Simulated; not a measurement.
A set of 12 reactions (ligand exchange), with CCSD(T)/CBS values in kJ/mol:

```json
{"reaction": "`CC([SiH3])CO` + `CNC` → `CN(C)[SiH3]` + `CCCO`", "ΔE": "-54.5"}
{"reaction": "`[OH][AlH][SiH3]` + H₂S → `[SiH3][AlH][SH]` + H₂O", "ΔE": "14.8"}
{"reaction": "`CO[SiH](C)[SeH]` + H₂S → `C[SiH](S)[SeH]` + CH₃OH", "ΔE": "43.0"}
{"reaction": "`BB(C)F` + `NCS` → `BNCS` + `CBF`", "ΔE": "-185.5"}
{"reaction": "`CC[CH2][SnH3]` + `OCS` → `SC[O][SnH3]` + `CCC`", "ΔE": "-60.3"}
{"reaction": "`C[SiH]([AlH2])Cl` + NH₃ → `C[SiH](N)Cl` + `[AlH3]`", "ΔE": "-67.9"}
{"reaction": "`F[CH](F)[GeH2][SiH3]` + `C#CO` → `C#C[O][GeH2][SiH3]` + `FCF`", "ΔE": "-76.0"}
{"reaction": "`F[C]1=[CH][GeH]1[SiH3]` + H–F → `F[C]1=[CH][GeH]1[F]` + SiH₄", "ΔE": "-29.7"}
{"reaction": "`[F][In]([SH])[Br]` + HBr → `[SH][In]([Br])[Br]` + H–F", "ΔE": "-82.7"}
{"reaction": "`CN(C)[Si]N` + H–F → `N[Si]F` + `CNC`", "ΔE": "-72.7"}
{"reaction": "`[NH2][SnH]([OH])[SiH2]F` + `[SiH3]S` → `F[SiH2]S[SiH3]` + `[NH2][SnH2][OH]`", "ΔE": "-51.3"}
{"reaction": "`CO[SiH](C)O` + NH₃ → `CO[SiH](N)O` + CH₄", "ΔE": "-68.7"}
```

Computed with an electronic-structure code on PBE0-D4/def2-TZVP structures; ΔE is electronic, products minus reactants. CCSD(T)/CBS adds triple-zeta CCSD(T) − MP2 to the extrapolated MP2 energy (def2 sets, frozen cores). This one scheme is used for every species. Functionals use def2-TZVPP. B3LYP here is the variant with VWN-RPA as its local correlation; programs differ in this. Elements past krypton have def2 core potentials. For Br, Ge, In, Se, Sn outer-core shells are correlated without core-valence functions, which leaves a few kJ/mol of doubt a bond. Scalar relativity is left out up to krypton. Each species was taken in one conformer, which may not be the lowest.

Q: Give the mean, mean absolute and largest difference (level minus CCSD(T)/CBS, kJ/mol) for: r2SCAN-D4, PBE0-D4, B3LYP-D4, ωB97X-V, B2PLYP, PBE, r2SCAN, PBE0, MP2/def2-TZVPP, SCS-MP2/def2-TZVPP, CCSD(T)/def2-TZVPP, MP2/def2-QZVPP, SCS-MP2/def2-QZVPP, HF/CBS(def2). (An estimate is asked.)

A: the program gave:
| level | mean | mean absolute | largest |
| --- | --- | --- | --- |
| r2SCAN-D4 | -1.0 | 3.2 | 9.7 |
| PBE0-D4 | 1.5 | 4.1 | 10.9 |
| B3LYP-D4 | -1.0 | 4.7 | -9.6 |
| ωB97X-V | -0.8 | 4.7 | -16.9 |
| B2PLYP | -2.4 | 6.3 | -15.5 |
| PBE | 3.5 | 7.2 | 17.3 |
| r2SCAN | -1.2 | 3.7 | -10.8 |
| PBE0 | 1.2 | 4.6 | 10.9 |
| MP2/def2-TZVPP | -2.9 | 5.1 | -9.6 |
| SCS-MP2/def2-TZVPP | -3.4 | 5.8 | -15.4 |
| CCSD(T)/def2-TZVPP | 0.0 | 2.3 | -6.6 |
| MP2/def2-QZVPP | -3.0 | 4.4 | -8.8 |
| SCS-MP2/def2-QZVPP | -3.6 | 5.2 | -13.2 |
| HF/CBS(def2) | -9.6 | 15.1 | -42.3 |

The largest T1 diagnostic in the set is 0.014, for `F[C]1=[CH][GeH]1[SiH3]` (customary mark 0.02).

CCSD(T)/CBS is a level of theory with its own doubt, and the functionals carry their triple-zeta basis error, so these figures describe this set and don't rank the functionals.

Wall-clock times of runs on species here (2 to 15 atoms): PBE0-D4/def2-TZVPP single point (43 runs), 0.15 to 13 s each on 2 to 4 threads, plus one NVIDIA H100 GPU for 2 of the runs; wB97X-V/def2-TZVPP single point (43 runs), 0.4 to 16 s each on 2 to 4 threads, plus one NVIDIA H100 GPU for 2 of the runs; MP2/def2-QZVPP single point (29 runs), 2.9 to 39 s each on 2 to 4 threads, plus one NVIDIA H100 GPU for 4 of the runs; PBE0-D4/def2-TZVP vibrational analysis (33 runs), 0.8 s to 8.5 min each on 2 to 4 threads, plus one NVIDIA H100 GPU for one of the runs. They ran on various AMD EPYC, Arm Neoverse and Intel Xeon processors (where recorded). Some hosts and some GPUs were shared, and the program was a development build.
